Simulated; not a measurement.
Exchange energies: the exact (Fock) value of the Kohn-Sham orbitals and density-functional approximations, in hartree. Species: P [Ne] 3s2 3p3; Ac2+ [Rn] 7s1; Zr4+ [Kr]. Method: non-relativistic Kohn-Sham, PBE, spin-polarised, spherical densities, point nucleus; computed with a radial shooting solver on a logarithmic mesh with Libxc functionals. Every spin shell is full or empty, so the densities are truly spherical. Functionals are evaluated on that one density, not self-consistently.

functional         P      Ac2+      Zr4+
exact       -22.6052  -408.069  -109.439
LDA          -20.780   -393.08   -103.54
B88          -22.606   -408.15   -109.46
PBE          -22.487   -406.53   -108.93
revPBE       -22.584   -406.84   -109.13
PW91         -22.581   -408.08   -109.40
AM05         -21.013   -393.81   -104.00
SOGGA        -21.799   -400.84   -106.69
TPSS         -22.661   -406.06   -109.23
r2SCAN       -22.615   -407.09   -109.37
MS2          -22.638   -405.18   -108.90
Tao-Mo       -22.587   -404.52   -108.63
MVS          -22.563   -408.15   -109.47

Cost: 3 timed runs behind this needed 0.2 to 0.45 s of wall time each, on one thread (processor not recorded).
